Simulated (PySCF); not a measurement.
Isomers of C2H10O3Si2, one GFN2-xTB conformer each. Single-point energies are computed at PBE0/pcSseg-1 (PySCF, gas phase, no added dispersion term), electronic only.

Question: Rank them by PBE0/pcSseg-1 energy, lowest first (kJ/mol).
A. `[CH3:1][O:2][SiH:3]([O:4][CH3:5])[O:6][SiH3:7]` with C1–O2–Si3–O4 -54°, O2–Si3–O4–C5 171°, O2–Si3–O6–Si7 -59°
B. `[CH3:1][O:2][SiH2:3][O:4][SiH2:5][O:6][CH3:7]` with C1–O2–Si3–O4 -52°, O2–Si3–O4–Si5 -10°, Si3–O4–Si5–O6 -11°, O4–Si5–O6–C7 -51°
C. `[CH3:1][O:2][SiH2:3][O:4][CH2:5][O:6][SiH3:7]` with C1–O2–Si3–O4 -178°, O2–Si3–O4–C5 -179°, Si3–O4–C5–O6 101°, O4–C5–O6–Si7 -42°

Answer: A (0.0), B (12.6), C (195.9).

GFN2-xTB itself gives, in the same order: 18.6, 0.0, 125.2. GFN2-xTB puts CO[SiH2]O[SiH2]OC lowest instead; measured from each level's own lowest isomer, the values differ by up to 70.7 kJ/mol (CO[SiH2]OCO[SiH3]: 125.2 against 195.9).

Question: Which frontier levels, dipoles and rotational constants go with these structures?

Answer: 
```csv
SMILES,"HOMO (eV, PBE0/pcSseg-1)",LUMO (eV),dipole (D),"A, B, C (MHz)"
CO[SiH](OC)O[SiH3],-8.27,0.27,1.97,"1879, 1408, 951.7"
CO[SiH2]O[SiH2]OC,-8.19,0.94,0.88,"2351, 1314, 1002"
CO[SiH2]OCO[SiH3],-8.05,0.21,2.44,"3885, 819.4, 731.5"
```

Timing: 3 timed runs behind this (PBE0/pcSseg-1 NMR shielding; inputs of 17 atoms) took 25 to 63 s of wall time each, on one thread of various AMD EPYC, Arm Neoverse and Intel Xeon processors. The hosts were shared with other jobs, which can slow a run.
